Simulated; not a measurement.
The mendelevium ion Md6+, configuration [Rn] 5f(5/2: 6, 7/2: 2) 6d(3/2: 1, 5/2: 0) (not the ground configuration).

Method: Dirac Kohn-Sham, relativistic LDA (MacDonald-Vosko exchange, VWN5 correlation), spin-unpolarised, spherical densities, finite nucleus; Fermi nuclear charge, rms radius 5.89 fm (estimated from 0.836 A^(1/3) + 0.57 fm); computed with a radial shooting solver on a logarithmic mesh with Libxc functionals.

Energy parts (hartree):
total: -35687.8340
kinetic: 46011.6981
electron-nucleus: -94062.7417
Hartree: 12816.0315
exchange-correlation: -452.8219

Orbitals (lengths in bohr, moments of r in powers of bohr; r(max) is where P^2 peaks):
| orbital | occ. | eigenvalue (hartree) | r(max) | <r^4> | <r^2> | <1/r> | small-component weight |
|---|---|---|---|---|---|---|---|
| 1s1/2 | 2 | -5315.496 | 0.006827 | 1.198e-07 | 0.0002012 | 145.4 | 1.58e-01 |
| 2s1/2 | 2 | -1033.456 | 0.04208 | 0.00001541 | 0.002912 | 37.63 | 3.79e-02 |
| 2p1/2 | 2 | -1001.635 | 0.02911 | 8.506e-06 | 0.001957 | 37.68 | 3.82e-02 |
| 2p3/2 | 4 | -779.3034 | 0.03924 | 0.00001904 | 0.003109 | 25.32 | 3.09e-02 |
| 3s1/2 | 2 | -271.2732 | 0.1194 | 0.0005459 | 0.01891 | 13.54 | 1.32e-02 |
| 3p1/2 | 2 | -256.3695 | 0.1097 | 0.0004527 | 0.01678 | 13.47 | 1.32e-02 |
| 3p3/2 | 4 | -203.8232 | 0.1296 | 0.0008115 | 0.02277 | 10.17 | 1.10e-02 |
| 3d3/2 | 4 | -180.4417 | 0.09874 | 0.0004994 | 0.01685 | 10.09 | 1.10e-02 |
| 3d5/2 | 6 | -170.3506 | 0.1039 | 0.0005862 | 0.01842 | 9.491 | 1.05e-02 |
| 4s1/2 | 2 | -75.27533 | 0.2643 | 0.01057 | 0.08595 | 5.816 | 4.98e-03 |
| 4p1/2 | 2 | -68.28705 | 0.2592 | 0.01046 | 0.08454 | 5.714 | 4.88e-03 |
| 4p3/2 | 4 | -53.92821 | 0.2967 | 0.01754 | 0.1100 | 4.580 | 4.05e-03 |
| 4d3/2 | 4 | -42.90060 | 0.2828 | 0.01736 | 0.1066 | 4.415 | 3.84e-03 |
| 4d5/2 | 6 | -40.34850 | 0.2932 | 0.01987 | 0.1143 | 4.203 | 3.65e-03 |
| 4f5/2 | 6 | -25.74444 | 0.2435 | 0.01813 | 0.1025 | 3.973 | 3.31e-03 |
| 4f7/2 | 8 | -25.02724 | 0.2480 | 0.01932 | 0.1060 | 3.894 | 3.23e-03 |
| 5s1/2 | 2 | -20.08537 | 0.5355 | 0.1676 | 0.3469 | 2.659 | 1.76e-03 |
| 5p1/2 | 2 | -17.15677 | 0.5452 | 0.1912 | 0.3675 | 2.551 | 1.66e-03 |
| 5p3/2 | 4 | -13.34469 | 0.6189 | 0.3214 | 0.4765 | 2.118 | 1.34e-03 |
| 5d3/2 | 4 | -9.03114 | 0.6514 | 0.4694 | 0.5634 | 1.911 | 1.13e-03 |
| 5d5/2 | 6 | -8.45405 | 0.6740 | 0.5424 | 0.6054 | 1.827 | 1.07e-03 |
| 5f5/2 | 6 | -3.56803 | 0.7709 | 1.670 | 0.9880 | 1.415 | 6.75e-04 |
| 5f7/2 | 2 | -3.46733 | 0.7849 | 1.813 | 1.029 | 1.384 | 6.51e-04 |
| 6s1/2 | 2 | -5.36420 | 1.091 | 3.169 | 1.507 | 1.172 | 4.89e-04 |
| 6p1/2 | 2 | -4.39276 | 1.162 | 4.386 | 1.760 | 1.073 | 4.20e-04 |
| 6p3/2 | 4 | -3.62661 | 1.336 | 7.600 | 2.324 | 0.9025 | 3.23e-04 |
| 6d3/2 | 1 | -2.41622 | 1.594 | 17.40 | 3.474 | 0.7261 | 2.16e-04 |
| 6d5/2 | 0 | -2.33028 | 1.653 | 19.79 | 3.712 | 0.6992 | 2.03e-04 |

The highest occupied level is 6d3/2 at -65.749 eV. The electron density at the nucleus is 1.302e+07 e/bohr^3.

Run time: the run behind this took 0.15 s of wall time on one thread (processor not recorded).
